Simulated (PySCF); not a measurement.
# TDDFT excited states: C4H7F3O

Compound: C4H7F3O.
Z-matrix (Å and degrees, PBE0-D3(BJ)/def2-SVP geometry), rows numbered from 1:
```
C 
O   1  1.3939
C   2  1.3937  1  113.24
C   3  1.5149  2  107.94  1  -179.12
C   4  1.5032  3  113.24  2  -179.57
F   5  1.3399  4  111.71  3    60.56
F   5  1.3398  4  111.71  3   -59.28
F   5  1.3353  4  111.42  3  -179.36
H   1  1.0987  2  107.90  3   179.86
H   1  1.1082  2  111.94  3    60.49
H   1  1.1081  2  111.98  3   -60.74
H   3  1.1093  2  111.15  1    60.27
H   3  1.1092  2  111.16  1   -58.55
H   4  1.0997  3  109.94  2    59.49
H   4  1.0997  3  109.91  2   -58.72
```

Computed, not measured: TDDFT B3LYP/def2-SVPD, vertical, gas phase, core orbitals frozen in the response (PySCF 2.14.0, density-fitted response routines).

Task: What does the calculation give for the low-lying excited states?

Result: 

| state | E (eV) | E (kJ/mol) | λ (nm) | f | \|μ\| (D) | symmetry | main configurations (H = HOMO, L = LUMO) |
| --- | --- | --- | --- | --- | --- | --- | --- |
| S1 | 6.96 | 672 | 178.1 | 0.026 | 0.99 | A″ | H→L (97%) |
| S2 | 7.61 | 734 | 162.9 | 0.0043 | 0.39 | A″ | H→L+1 (96%) |
| S3 | 8.05 | 776 | 154.1 | 0.0008 | 0.17 | – | H→L+4 (50%), H→L+2 (44%) |
| S4 | 8.06 | 777 | 153.9 | 0.029 | 0.97 | A″ | H→L+2 (54%), H→L+4 (42%) |
| S5 | 8.12 | 783 | 152.8 | 0.044 | 1.19 | A′ | H→L+3 (98%) |
| S6 | 8.73 | 842 | 142.1 | 0.020 | 0.77 | A′ | H-1→L (93%) |
| S7 | 8.81 | 850 | 140.8 | 0.0069 | 0.45 | A″ | H→L+6 (92%) |
| S8 | 8.97 | 865 | 138.2 | 0.0000 | 0.01 | – | H→L+5 (90%) |
| S9 | 9.17 | 885 | 135.2 | 0.025 | 0.85 | A′ | H→L+7 (92%) |
| S10 | 9.31 | 899 | 133.1 | 0.056 | 1.26 | A′ | H-1→L+1 (88%) |

Triplets, Tamm–Dancoff:

| state | E (eV) | λ (nm) | main configurations (H = HOMO, L = LUMO) |
| --- | --- | --- | --- |
| T1 | 6.81 | 182.1 | H→L (93%) |
| T2 | 7.54 | 164.5 | H→L+1 (91%) |
| T3 | 7.68 | 161.3 | H→L+4 (82%), H→L+5 (10%) |
| T4 | 7.97 | 155.6 | H→L+3 (89%) |

The lowest singlet comes at 178 nm (672 kJ/mol) in the vacuum ultraviolet; it is weak; its leading configuration is HOMO→LUMO (97%). The strongest level in the table is S10 at 9.31 eV (133 nm, f = 0.056). It is the last of those listed, so stronger ones may follow. S3/S4 lie within about 0.01 eV of each other. Löwdin shares by element: HOMO oxygen 59%, carbon 20% or more, hydrogen 5% or more (atoms not listed hold the other 16%); LUMO carbon 38% or more, hydrogen 15% or more (atoms not listed hold the other 47%). The listed states span 2.35 eV, and the widest gap between neighbours is 0.65 eV (S1 to S2). Orbital energies (eV): HOMO-3 -10.53, HOMO-2 -10.42, HOMO-1 -9.36, HOMO -7.67, LUMO 0.30, LUMO+1 0.75, LUMO+2 1.30. The oscillator strengths of these states sum to 0.211; summed over the whole spectrum of an exact calculation they would give the number of electrons, 66 (Thomas–Reiche–Kuhn). All these states lie below the vertical ionisation energy of 10.24 eV (ΔSCF). Symmetry labels in Cs follow from the direction of the transition dipole and are given only for states with f of 0.002 or more. Singlets were solved by full linear response, triplets in the Tamm–Dancoff approximation.

The run took 2.2 min wall on one thread, Arm Neoverse N1, on a shared host.

One conformer stands for the species.
